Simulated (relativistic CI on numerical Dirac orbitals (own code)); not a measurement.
# Line list: Electric-dipole lines, Mt47+

These numbers are calculated, not measured: Dirac-Coulomb-Breit CI, orbitals from a KLI potential per configuration, a model potential for QED, unscaled Slater integrals (own radial code, finite nucleus).

Configurations in the expansion (outside the closed core [Kr]): 4d¹⁰4f¹⁴5s², 4d¹⁰4f¹⁴5s5p, 4d¹⁰4f¹⁴5s5d, 4d¹⁰4f¹⁴5s5f, 4d¹⁰4f¹⁴5s5g, 4d¹⁰4f¹⁴5p5d, 4d¹⁰4f¹³5s²5p, 4d¹⁰4f¹⁴5s6s, 4d¹⁰4f¹³5s²5d, 4d¹⁰4f¹⁴5p5g, 4d¹⁰4f¹⁴5d5f, 4d¹⁰4f¹⁴5s6p, 4d¹⁰4f¹³5s²5f, 4d⁹4f¹⁴5s²5p, 4d¹⁰4f¹⁴5s6d, 4d¹⁰4f¹³5s²6s, 4d¹⁰4f¹⁴5p², 4d¹⁰4f¹³5p³, 4d¹⁰4f¹⁴5d², 4d¹⁰4f¹³5p5d², 4d¹⁰4f¹⁴5f², 4d¹⁰4f¹³5p5f², 4d¹⁰4f¹⁴5p5f, 4d¹⁰4f¹³5p²5f, 4d¹⁰4f¹⁴5g², 4d¹⁰4f¹³5p5g², 4d¹⁰4f¹⁴5d5g, 4d¹⁰4f¹³5p5d5g. Double excitations out of closed p, d and f shells are left out; levels of such configurations are missing from the list, as are those of other unlisted configurations, and high levels can miss mixing partners. These lack a partner that the ground configuration has and come out too high: 4d¹⁰4f¹³5s²5d, 4d⁹4f¹⁴5s²5p, 4d¹⁰4f¹³5s²6s, 4d¹⁰4f¹³5s²5f.

```csv
λ vac (Å),Lower,Upper,A (s⁻¹),gf,Branching (%)
21.288,4d¹⁰4f¹³5s²5p ³G3 [11],4d⁹4f¹⁴5s²5p ³F°2 [100],7.15e+12,2.43e+00,91.1
23.282,4d¹⁰4f¹⁴5s5p ³P°2 [5],4d¹⁰4f¹⁴5s6s ³S1 [47],6.69e+12,1.63e+00,62.3
24.551,4d¹⁰4f¹³5s²5p ³D3 [9],4d⁹4f¹⁴5s²5p ³P°2 [83],6.08e+12,2.75e+00,96.3
24.577,4d¹⁰4f¹³5s²5p ³G4 [10],4d⁹4f¹⁴5s²5p ³F°3 [84],4.88e+12,3.09e+00,89.3
30.786,4d¹⁰4f¹³5s²5p ³G3 [11],4d¹⁰4f¹³5s²5d ³G°3 [56],2.49e+12,2.48e+00,54.4
30.839,4d¹⁰4f¹³5s²5p ³D3 [9],4d¹⁰4f¹³5s²5d ³G°4 [46],1.90e+12,2.44e+00,41.1
30.888,4d¹⁰4f¹³5s²5p ³G4 [10],4d¹⁰4f¹³5s²5d ³G°4 [46],2.63e+12,3.39e+00,56.9
30.964,4d¹⁰4f¹³5s²5p ³D3 [9],4d¹⁰4f¹³5s²5d ³F°3 [45],3.29e+12,3.31e+00,76.7
31.108,4d¹⁰4f¹³5s²5p ³G3 [11],4d¹⁰4f¹³5s²5d ³H°4 [53],4.49e+12,5.87e+00,98.2
31.137,4d¹⁰4f¹³5s²5p ³G4 [10],4d¹⁰4f¹³5s²5d ³H°5 [44],4.50e+12,7.20e+00,98.3
31.263,4d¹⁰4f¹⁴5s5p ³P°0 [2],4d¹⁰4f¹⁴5s5d ³D1 [13],2.92e+12,1.28e+00,64.9
31.358,4d¹⁰4f¹³5s²5p ³D3 [9],4d¹⁰4f¹³5s²5d ³P°2 [43],3.70e+12,2.73e+00,98.1
31.408,4d¹⁰4f¹⁴5p² ¹D2 [8],4d¹⁰4f¹⁴5p5d ³F°3 [39],3.39e+12,3.51e+00,46.9
31.486,4d¹⁰4f¹⁴5p² ³P0 [4],4d¹⁰4f¹⁴5p5d ³D°1 [18],5.65e+12,2.52e+00,97.0
31.561,4d¹⁰4f¹⁴5s5p ³P°1 [3],4d¹⁰4f¹⁴5s5d ³D2 [14],4.97e+12,3.71e+00,98.8
31.667,4d¹⁰4f¹⁴5p5f ³G4 [41],4d¹⁰4f¹⁴5d5f ³H°5 [175],3.78e+12,6.26e+00,85.7
31.819,4d¹⁰4f¹⁴5p5d ³F°3 [20],4d¹⁰4f¹⁴5d² ¹G4 [90],3.74e+12,5.11e+00,84.6
32.027,4d¹⁰4f¹⁴5p5f ³G3 [37],4d¹⁰4f¹⁴5d5f ³H°4 [168],4.35e+12,6.02e+00,97.1
32.347,4d¹⁰4f¹⁴5p5d ³D°1 [18],4d¹⁰4f¹⁴5d² ³F2 [85],4.19e+12,3.28e+00,50.4
36.119,4d¹⁰4f¹⁴5s5p ³P°2 [5],4d¹⁰4f¹⁴5p² ³P2 [21],2.65e+12,2.59e+00,48.2
36.465,4d¹⁰4f¹⁴5s² ¹S0 [1],4d¹⁰4f¹⁴5s5p ¹P°1 [6],3.76e+12,2.25e+00,100.0
36.619,4d¹⁰4f¹⁴5s5d ³D2 [14],4d¹⁰4f¹⁴5p5d ³F°3 [39],3.62e+12,5.10e+00,50.2
36.827,4d¹⁰4f¹⁴5s5p ³P°1 [3],4d¹⁰4f¹⁴5p² ¹D2 [8],1.83e+12,1.86e+00,96.1
37.106,4d¹⁰4f¹⁴5s5f ³F°4 [33],4d¹⁰4f¹⁴5p5f ³G5 [105],2.53e+12,5.75e+00,68.2
37.453,4d¹⁰4f¹⁴5s5d ³D3 [15],4d¹⁰4f¹⁴5p5d ³F°4 [48],2.75e+12,5.20e+00,99.9
37.595,4d¹⁰4f¹⁴5s5p ¹P°1 [6],4d¹⁰4f¹⁴5p² ³P2 [21],2.84e+12,3.01e+00,51.8
51.968,4d¹⁰4f¹⁴5p5d ³F°2 [17],4d¹⁰4f¹⁴5p5f ³G3 [37],1.33e+12,3.78e+00,91.7
52.046,4d¹⁰4f¹⁴5s5d ³D1 [13],4d¹⁰4f¹⁴5s5f ³F°2 [31],1.33e+12,2.69e+00,83.9
52.662,4d¹⁰4f¹³5s²5d ³H°5 [44],4d¹⁰4f¹³5s²5f ³I6 [109],1.41e+12,7.61e+00,96.0
52.724,4d¹⁰4f¹⁴5p5d ³F°3 [39],4d¹⁰4f¹⁴5p5f ³G4 [102],1.93e+12,7.22e+00,43.0
52.773,4d¹⁰4f¹⁴5s5d ³D2 [14],4d¹⁰4f¹⁴5s5f ³F°3 [32],1.11e+12,3.23e+00,86.8
59.277,4d¹⁰4f¹⁴5p5d ³D°3 [51],4d¹⁰4f¹⁴5p5f ¹G4 [112],2.26e+12,1.07e+01,52.9
59.376,4d¹⁰4f¹⁴5p² ³P2 [21],4d¹⁰4f¹⁴5p5d ³D°3 [51],1.64e+12,6.08e+00,37.8
59.402,4d¹⁰4f¹⁴5s5d ³D3 [15],4d¹⁰4f¹⁴5s5f ³F°4 [33],9.82e+11,4.67e+00,99.8
59.909,4d¹⁰4f¹³5s²5p ³G5 [23],4d¹⁰4f¹³5s²5d ³H°6 [57],9.56e+11,6.69e+00,100.0
59.910,4d¹⁰4f¹³5s²5p ³G4 [28],4d¹⁰4f¹³5s²5d ³H°5 [71],9.55e+11,5.65e+00,99.9
60.016,4d¹⁰4f¹⁴5p5f ¹G4 [112],4d¹⁰4f¹⁴5d5f ¹H°5 [199],2.82e+12,1.67e+01,73.8
60.037,4d¹⁰4f¹³5s²5d ³H°6 [57],4d¹⁰4f¹³5s²5f ³I7 [117],1.05e+12,8.50e+00,99.9
60.140,4d¹⁰4f¹⁴5s5d ¹D2 [16],4d¹⁰4f¹⁴5s5f ¹F°3 [34],1.01e+12,3.84e+00,90.6
60.374,4d¹⁰4f¹⁴5s5p ³P°2 [5],4d¹⁰4f¹⁴5s5d ³D3 [15],9.17e+11,3.51e+00,100.0
60.402,4d¹⁰4f¹⁴5p5d ³P°2 [19],4d¹⁰4f¹⁴5p5f ³D3 [42],9.36e+11,3.58e+00,86.0
60.575,4d¹⁰4f¹⁴5p5d ³F°3 [20],4d¹⁰4f¹⁴5p5f ³G4 [41],8.09e+11,4.00e+00,91.5
60.914,4d¹⁰4f¹⁴5p² ³P1 [7],4d¹⁰4f¹⁴5p5d ³P°2 [19],7.88e+11,2.19e+00,79.9
61.239,4d¹⁰4f¹⁴5p² ¹D2 [8],4d¹⁰4f¹⁴5p5d ³F°3 [20],7.05e+11,2.77e+00,90.1
62.545,4d¹⁰4f¹⁴5s5p ¹P°1 [6],4d¹⁰4f¹⁴5s5d ¹D2 [16],7.77e+11,2.28e+00,71.6
```

Terms are leading LS components. Brackets give the number of a level in order of energy, since labels repeat. The list gives strong lines, with weight on those to low levels, without lines whose two gauges differ by over a factor of 2.5, among the lowest 400 of 4541 levels, so that lines to higher ones, which can be the strongest, are missing. Levels whose partners in the same complex of configurations lie outside the list can be far off, and so can their lines. Rates are taken at the computed energies, electric ones in the length gauge.

At this charge energies of transitions that change n are usually good to better than 1 %, and those within a shell (Δn = 0) to a few per cent.

LS names give the leading component of a level, which can be under half, so a name can repeat, a term be missing and a line seem to break the LS rules.

Cost: the calculation behind this took 9.4 s (wall time) on one thread of Intel Xeon Platinum 8488C (Sapphire Rapids). The host was shared, so the time is rough.
